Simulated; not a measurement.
Results of a calculation; reference values are marked as such.
Cm IV, 93 electrons, occupied as [Rn] 5f6.75 6d0.25 (fractional occupations, a model configuration).

Level of theory: scalar-relativistic Kohn-Sham, MS2 meta-GGA, spin-polarised, spherical densities, finite nucleus; open shells are filled with parallel spins first (spin-orbit coupling, left out, can overturn this in heavy ions); meta-GGA in the generalised Kohn-Sham scheme; Fermi nuclear charge, rms radius 5.8153 fm (a radial shooting solver on a logarithmic mesh with Libxc functionals).

Energy parts (eV):
part                       energy
total                  -848927.45
kinetic                1015942.07
electron-nucleus      -2162455.60
Hartree                 311390.04
exchange-correlation    -13803.95

Orbitals (lengths in bohr, moments of r in powers of bohr; <r^-3> diverges for s and p1/2):
1s up: occ. 1; eigenvalue (eV) -128801.4
1s down: occ. 1; eigenvalue (eV) -128801.4
2s up: occ. 1; eigenvalue (eV) -24521.53
2s down: occ. 1; eigenvalue (eV) -24521.49
2p up: occ. 3; eigenvalue (eV) -20062.63; <r^-3> 57040
2p down: occ. 3; eigenvalue (eV) -20062.60; <r^-3> 57040
3s up: occ. 1; eigenvalue (eV) -6303.636
3s down: occ. 1; eigenvalue (eV) -6303.045
3p up: occ. 3; eigenvalue (eV) -5076.193; <r^-3> 14070
3p down: occ. 3; eigenvalue (eV) -5075.478; <r^-3> 14070
3d up: occ. 5; eigenvalue (eV) -4078.287; <r^-3> 1500
3d down: occ. 5; eigenvalue (eV) -4077.655; <r^-3> 1501
4s up: occ. 1; eigenvalue (eV) -1671.521
4s down: occ. 1; eigenvalue (eV) -1671.091
4p up: occ. 3; eigenvalue (eV) -1270.558; <r^-3> 3782
4p down: occ. 3; eigenvalue (eV) -1270.180; <r^-3> 3780
4d up: occ. 5; eigenvalue (eV) -889.9111; <r^-3> 371.3
4d down: occ. 5; eigenvalue (eV) -889.3870; <r^-3> 371.2
4f up: occ. 7; eigenvalue (eV) -496.4216; <r^-3> 84.47
4f down: occ. 7; eigenvalue (eV) -495.5239; <r^-3> 84.47
5s up: occ. 1; eigenvalue (eV) -400.5488
5s down: occ. 1; eigenvalue (eV) -398.1082
5p up: occ. 3; eigenvalue (eV) -274.9997; <r^-3> 926.5
5p down: occ. 3; eigenvalue (eV) -271.8020; <r^-3> 935.5
5d up: occ. 5; eigenvalue (eV) -148.2335; <r^-3> 75.92
5d down: occ. 5; eigenvalue (eV) -144.1499; <r^-3> 76.95
5f up: occ. 6.75; eigenvalue (eV) -33.2635; <r^-3> 8.860
5f down: occ. 0; eigenvalue (eV) -28.7090; <r^-3> 8.734
6s up: occ. 1; eigenvalue (eV) -82.1331
6s down: occ. 1; eigenvalue (eV) -78.6707
6p up: occ. 3; eigenvalue (eV) -51.4945; <r^-3> 155.0
6p down: occ. 3; eigenvalue (eV) -48.9738; <r^-3> 146.3
6d up: occ. 0.25; eigenvalue (eV) -24.0800; <r^-3> 7.504
6d down: occ. 0; eigenvalue (eV) -21.9885; <r^-3> 6.980
7s up: occ. 0; eigenvalue (eV) -23.6548
7s down: occ. 0; eigenvalue (eV) -21.8494
7p up: occ. 0; eigenvalue (eV) -16.8689; <r^-3> 27.84

The highest occupied level is 6d up at -24.080 eV. The configuration is held as typed, so some empty levels lie below it. The density falls to 0.001 e/bohr^3 at r = 3.49 bohr.

Time and hardware: the run behind this took 0.32 s of wall time on one thread (processor not recorded).
